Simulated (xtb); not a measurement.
C6H5CuO, singlet, at a GFN2-xTB geometry (such geometries of metal compounds can be far from the true shape); GFN2-xTB run with xtb.

Here is a job for xtb.
```
$ xtb mol.xyz --gfn 2 --acc 0.1 --json

# file mol.xyz
13

Cu     0.18570993     0.08131519     0.31045826
C     -1.69158748    -0.52365510    -0.52738324
C     -0.70150524    -1.47033567    -0.87167620
C      0.28648960    -0.81046375    -1.63550854
C     -0.09297826     0.54404009    -1.76328993
C     -1.31549713     0.72129759    -1.07843083
H     -2.61114127    -0.73229888    -0.00827553
H     -0.73605161    -2.52519129    -0.66032254
H      1.13508477    -1.27547793    -2.10692370
H      0.41642099     1.28977982    -2.34892538
H     -1.89887404     1.62548294    -1.05188948
O      1.63071372     0.71402643     2.72612537
C      1.05895574     0.46367574     1.77029609
```

Output, abridged:

```
   ID    Z sym.   atoms
    1   29 Cu     1
    2    6 C      2-6, 13
    3    1 H      7-11
    4    8 O      12

           -------------------------------------------------
          |                Calculation Setup                |
           -------------------------------------------------

molecular fragmentation (1/2 indicates fragments):
1111111111122
# atoms in fragment 1/2:    11     2
 fragment masses (1/2) :      128.64       28.01
CMA distance (Bohr)    :   6.229
constraining FC (au)   :  0.0500

           -------------------------------------------------
          |                 G F N 2 - x T B                 |
           -------------------------------------------------

          ...................................................
          :                      SETUP                      :
          :.................................................:
          :  # basis functions                  43          :
          :  # atomic orbitals                  42          :
          :  # shells                           22          :
          :  # electrons                        46          :
          :  max. iterations                   250          :
          :  Hamiltonian                  GFN2-xTB          :
          :  restarted?                      false          :
          :  GBSA solvation                  false          :
          :  PC potential                    false          :
          :  electronic temp.          300.0000000     K    :
          :  accuracy                    0.1000000          :
          :  -> integral cutoff          0.3500000E+02      :
          :  -> integral neglect         0.1000000E-08      :
          :  -> SCF convergence          0.1000000E-06 Eh   :
          :  -> wf. convergence          0.1000000E-04 e    :
          :  Broyden damping             0.4000000          :
          :  net charge                          0          :
          :  unpaired electrons                  0          :
          ...................................................

 iter      E             dE          RMSdq      gap      omega  full diag
   1    -23.5191467 -0.235191E+02  0.499E+00    4.56       0.0  T
   2    -23.5616781 -0.425315E-01  0.290E+00    1.83       1.0  T
   3    -23.5450939  0.165843E-01  0.213E+00    2.80       1.0  T
   4    -23.5660839 -0.209900E-01  0.766E-01    1.44       1.0  T
   5    -23.5747845 -0.870063E-02  0.535E-01    2.17       1.0  T
   6    -23.5793431 -0.455864E-02  0.153E-01    1.84       1.0  T
   7    -23.5786506  0.692553E-03  0.208E-01    2.01       1.0  T
   8    -23.5788942 -0.243591E-03  0.148E-01    1.78       1.0  T
   9    -23.5793194 -0.425237E-03  0.615E-02    1.83       1.0  T
  10    -23.5793555 -0.361213E-04  0.466E-02    1.84       1.0  T
  11    -23.5793947 -0.391561E-04  0.195E-02    1.86       1.4  T
  12    -23.5794027 -0.797492E-05  0.357E-03    1.87       7.8  T
  13    -23.5794029 -0.225417E-06  0.829E-04    1.88      33.5  T
  14    -23.5794029 -0.122257E-07  0.373E-04    1.88      74.3  T
  15    -23.5794029 -0.320886E-08  0.548E-05    1.88     506.4  T
  16    -23.5794029 -0.638849E-10  0.185E-05    1.88    1498.3  T

   *** convergence criteria satisfied after 16 iterations ***

         :::::::::::::::::::::::::::::::::::::::::::::::::::::
         ::                     SUMMARY                     ::
         :::::::::::::::::::::::::::::::::::::::::::::::::::::
         :: total energy             -23.257088642841 Eh    ::
         :: gradient norm              0.000018979921 Eh/a0 ::
         :: HOMO-LUMO gap              1.875179168333 eV    ::
         ::.................................................::
         :: SCC energy               -23.579375955772 Eh    ::
         :: -> isotropic ES            0.020153864609 Eh    ::
         :: -> anisotropic ES          0.001594984544 Eh    ::
         :: -> anisotropic XC          0.007376298623 Eh    ::
[...]
        31                          0.1293129               3.5188
        32                          0.1573338               4.2813
        33                          0.2404161               6.5421
        34                          0.2404161               6.5421
       ...                                ...                  ...
        42                          0.9443969              25.6983
      -------------------------------------------------------------
                  HL-Gap            0.0689116 Eh            1.8752 eV
             Fermi-level           -0.3266393 Eh           -8.8883 eV

     #   Z          covCN         q      C6AA      α(0)
     1  29 Cu       4.534     0.214   145.928    27.507
     2   6 C        3.743    -0.066    21.846     6.668
     3   6 C        3.743    -0.066    21.846     6.668
     4   6 C        3.743    -0.066    21.846     6.668
     5   6 C        3.743    -0.066    21.846     6.668
     6   6 C        3.743    -0.066    21.846     6.668
     7   1 H        0.926     0.018     2.759     2.598
     8   1 H        0.926     0.018     2.759     2.598
     9   1 H        0.926     0.018     2.759     2.598
    10   1 H        0.926     0.018     2.759     2.598
    11   1 H        0.926     0.018     2.759     2.598
    12   8 O        0.856    -0.089    16.350     5.421
    13   6 C        1.741     0.115    28.443     8.627

 Mol. C6AA /au·bohr⁶  :       2752.557934
 Mol. C8AA /au·bohr⁸  :      93544.295328
 Mol. α(0) /au        :         87.882705

Wiberg/Mayer (AO) data.
largest (>0.10) Wiberg bond orders for each atom

 ---------------------------------------------------------------------------
     #   Z sym  total        # sym  WBO       # sym  WBO       # sym  WBO
 ---------------------------------------------------------------------------
     1  29 Cu   2.275 --    13 C    1.042     2 C    0.207     6 C    0.207
                             3 C    0.207     4 C    0.207     5 C    0.207
                            12 O    0.178
     2   6 C    3.984 --     3 C    1.305     6 C    1.305     7 H    0.971
                             1 Cu   0.207
     3   6 C    3.984 --     2 C    1.305     4 C    1.305     8 H    0.971
                             1 Cu   0.207
     4   6 C    3.984 --     5 C    1.305     3 C    1.305     9 H    0.971
                             1 Cu   0.207
     5   6 C    3.984 --     6 C    1.305     4 C    1.305    10 H    0.971
                             1 Cu   0.207
     6   6 C    3.984 --     5 C    1.305     2 C    1.305    11 H    0.971
                             1 Cu   0.207
     7   1 H    1.000 --     2 C    0.971
     8   1 H    1.000 --     3 C    0.971
     9   1 H    1.000 --     4 C    0.971
    10   1 H    1.000 --     5 C    0.971
    11   1 H    1.000 --     6 C    0.971
    12   8 O    2.570 --    13 C    2.307     1 Cu   0.178
    13   6 C    3.584 --    12 O    2.307     1 Cu   1.042
 ---------------------------------------------------------------------------

Topologies differ in total number of bonds
Writing topology from bond orders to xtbtopo.mol

molecular dipole:
                 x           y           z       tot (Debye)
 q only:        0.345       0.151       0.577
   full:        0.131       0.057       0.219       0.665
molecular quadrupole (traceless):
                xx          xy          yy          xz          yz          zz
 q only:        0.374      -0.498       1.294      -1.903      -0.833      -1.669
  q+dip:        0.687      -0.915       2.376      -3.493      -1.529      -3.063
   full:        0.687      -0.915       2.375      -3.492      -1.529      -3.062

           -------------------------------------------------
          | TOTAL ENERGY              -23.257088642841 Eh   |
          | GRADIENT NORM               0.000018979921 Eh/α |
          | HOMO-LUMO GAP               1.875179168333 eV   |
           -------------------------------------------------

normal termination of xtb
```
